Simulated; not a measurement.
CH5Cl2NSi (`CN[SiH](Cl)Cl`) at its PBE0-D4/def2-TZVP geometry, where that method's forces vanish. Charge 0, multiplicity 1.

| atom | x (Å) | y (Å) | z (Å) |
| --- | --- | --- | --- |
| C1 | -0.9181 | -0.5757 | 0.9583 |
| N2 | -0.4373 | 0.4799 | 0.0875 |
| Si3 | 1.0356 | 0.3946 | -0.7347 |
| Cl4 | 1.1241 | -1.0841 | -2.1640 |
| Cl5 | 1.3185 | 2.1864 | -1.6708 |
| H6 | -1.5254 | -1.3213 | 0.4332 |
| H7 | -0.0682 | -1.0982 | 1.4048 |
| H8 | -1.5081 | -0.1597 | 1.7786 |
| H9 | -1.1601 | 1.0713 | -0.2918 |
| H10 | 2.1390 | 0.1068 | 0.1988 |

Question: For each bond, give half the difference of the two atoms' forces along it (eV/Å; positive pushes the atoms apart) under PBE-D4, r2SCAN-D4, B3LYP-D4, ωB97M-V in def2-TZVPP. (Best estimate.)

Answer: the program gave:
| bond | length (Å) | PBE-D4 | r2SCAN-D4 | B3LYP-D4 | ωB97M-V |
| --- | --- | --- | --- | --- | --- |
| C1–N2 | 1.450 | 0.03 | 0.21 | 0.26 | 0.28 |
| C1–H6 | 1.096 | 0.10 | -0.05 | -0.08 | -0.12 |
| C1–H7 | 1.093 | 0.10 | -0.05 | -0.08 | -0.09 |
| C1–H8 | 1.093 | 0.10 | -0.05 | -0.10 | -0.11 |
| N2–Si3 | 1.689 | 0.12 | -0.04 | -0.01 | -0.01 |
| N2–H9 | 1.008 | 0.18 | -0.01 | -0.07 | -0.09 |
| Si3–Cl4 | 2.058 | 0.15 | 0.06 | 0.18 | 0.05 |
| Si3–Cl5 | 2.041 | 0.15 | 0.04 | 0.17 | 0.07 |
| Si3–H10 | 1.474 | 0.03 | -0.05 | -0.18 | -0.21 |

B3LYP here is the variant with VWN-RPA as its local correlation; programs differ in this.

Wall times of runs on this molecule (10 atoms): PBE-D4/def2-TZVPP single point, 2.2 s; PBE0-D4/def2-TZVPP single point, 2.9 s; B3LYP-D4/def2-TZVPP single point, 4.6 s; B97M-V/def2-TZVPP single point, 5.5 s; PBE0-D4/def2-TZVP relaxation, 29 s; PBE0-D4/def2-TZVP vibrational analysis, 2.3 min. They ran on 4 threads of Intel Xeon Platinum 8488C. The hosts were shared, and the program was a development build.
